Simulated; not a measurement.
`B[Se]C=O` → `BC(O)=[Se]`  (isomerisation)

Computed with an electronic-structure code on PBE0-D4/def2-TZVP structures; ΔE is electronic, products minus reactants. CBS: MP2 limit from def2 TZ/QZ plus the TZ coupled-cluster correction, frozen cores. Functionals use def2-TZVPP. For Se outer-core shells are correlated without core-valence functions, which leaves a few kJ/mol of doubt a bond. Scalar relativity is left out up to krypton. Each species was taken in one conformer, which may not be the lowest. Close contacts that the SMILES don't draw, and that count in the energies: Se···B 2.31 Å in `BC(O)=[Se]`.

`B[Se]C=O`:

Cartesian coordinates in Å:
```
B -0.789 1.034 -0.583
Se -1.116 -0.519 0.460
C 0.754 -1.082 0.618
O 1.102 -2.049 1.206
H -1.718 1.699 -0.912
H 0.337 1.298 -0.879
H 1.430 -0.381 0.090
```

`BC(O)=[Se]`:

```xyz
7

B     0.412   -0.307    0.817
C    -0.421    0.119   -0.391
O    -0.341    0.649   -1.576
Se   -1.868   -0.444    0.483
H     0.935   -1.383    0.805
H     0.699    0.515    1.637
H     0.584    0.851   -1.775
```

Question: Is it downhill or uphill in electronic energy at CCSD(T)/CBS, and by how much? (An estimate is asked.)

Answer: The calculation gave: Uphill: ΔE = +69.9 kJ/mol.

Question: What do these levels give: revPBE-D4, r2SCAN-D4, BHLYP-D4, ωB97X-V, revPBE, r2SCAN0, CAM-B3LYP, LC-ωPBE, RPA@PBE/def2-TZVPP, HF/def2-TZVPP, MP2/def2-TZVPP, HF/def2-QZVPP? (An estimate is asked.)

Answer: The calculation gave: revPBE-D4 63.1, r2SCAN-D4 63.4, BHLYP-D4 77.3, ωB97X-V 76.7, revPBE 65.2, r2SCAN0 63.7, CAM-B3LYP 73.5, LC-ωPBE 71.9, RPA@PBE/def2-TZVPP 77.3, HF/def2-TZVPP 100.5, MP2/def2-TZVPP 70.2, HF/def2-QZVPP 100.4 kJ/mol.

Question: What do rigid-rotor, harmonic-oscillator terms from PBE0-D4/def2-TZVP frequencies (298.15 K, 1 bar) make of the CCSD(T)/CBS value? (Best estimate.)

Answer: the program gave: ΔZPE = +4.7 kJ/mol, ΔH = +73.5 kJ/mol, ΔS = -10 J/(mol·K), ΔG = +76.4 kJ/mol.

Largest T1 diagnostic among the species: 0.019.

Leaving LDA and LC-ωPBE aside and taking each functional with its dispersion term where it has one, the values, not all of them listed here, spread over 19.5 kJ/mol, from PBE-D4 to BHLYP-D4. LDA lies −23.0 kJ/mol from PBE without D4. At CCSD(T), def2-SVP lies +8.1 kJ/mol from the extrapolated value and def2-TZVPP +4.8 kJ/mol. In def2-TZVPP, CCSD(T) changes the Hartree–Fock value by −25.8 kJ/mol (the triples alone add −5.2 kJ/mol) and MP2 changes it by −30.3 kJ/mol.

Wall-clock times of runs on species here (7 atoms): revPBE-D4/def2-TZVPP single point (2 runs), 2.3 to 2.9 s each; PBE-D4/def2-TZVPP single point (2 runs), 3 to 3.5 s each; BHLYP-D4/def2-TZVPP single point (2 runs), 3.3 to 4.3 s each; wB97X-V/def2-TZVPP single point (2 runs), 9 to 11 s each; PBE0-D4/def2-TZVP relaxation (2 runs), 27 to 52 s each; PBE0-D4/def2-TZVP vibrational analysis (2 runs), 1.9 to 2.1 min each. They ran on 2 threads of Arm Neoverse V1. The hosts were shared with other jobs. The program was a development build.
